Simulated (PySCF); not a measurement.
Telling isomers of C6H6F3P apart by NMR

PySCF calculation with coordinates at the PBE0-D3(BJ)/def2-SVP level and σ from GIAO-PBE0/pcSseg-1; non-relativistic Hamiltonian, one averaged value for each set of equivalent atoms, in vacuum, one computed conformer.

References, each an isolated molecule treated in the same way: 1H, 13C against TMS. Splittings of carbon signals by F and P are missing where no couplings were computed. Where no couplings were computed, multiplicities follow the n + 1 count of equivalent neighbours, and m marks all less simple cases (inequivalent or close neighbours, rings, F or P nearby). Shifts are as computed. Against solution values, carbons near 30 ppm lie about +2 ppm off and those near 130 ppm about +5 ppm. Of 1313 compounds with measured shifts, 239 miss one by over three times the rms of a fit or turn the order of signals round; such compounds aren't used in these exercises.

(1) Tabulate the signals of `C=CP(C#CC)C(F)(F)F`, `FC(F)(F)C1C=CPC=C1` and their relative energies.

(2) What is the quickest way to tell C=CP(C#CC)C(F)(F)F from FC(F)(F)C1C=CPC=C1?

## Answers

(1) 
| SMILES | carbon types | δC | δH | E rel. (kcal/mol) |
| --- | --- | --- | --- | --- |
| C=CP(C#CC)C(F)(F)F | 3×C 1×CH 1×CH2 1×CH3 | 136.7, 135.9, 135.0, 119.6, 72.2, 6.2 | 6.39 (m, 1H), 6.34 (m, 1H), 6.34 (m, 1H), 2.19 (s, 3H) | 38.4 |
| FC(F)(F)C1C=CPC=C1 | 1×C 5×CH | 132.5, 132.2, 131.0, 45.3 | 6.37 (m, 2H), 6.34 (m, 2H), 4.80 (m, 1H), 3.31 (m, 1H) | 0.0 |

Energies are electronic energies at PBE0/pcSseg-1 on these geometries, without zero-point or thermal terms, each for the one conformer computed, which needn't be the lowest.

(2) Count the carbon signals: 6 against 4. The first has a terminal =CH2 carbon at 136.7 ppm, the second an allylic sp3 CH at 45.3 ppm. Their most deshielded carbons lie at 136.7 and 132.5 ppm.

Cost: of two timed runs behind this (PBE0/pcSseg-1 NMR shielding; inputs of 16 atoms), the shorter needed 40 s of wall time and the longer 41 s, on one thread of Arm Neoverse V2. The hosts were shared with other jobs, which can slow a run.
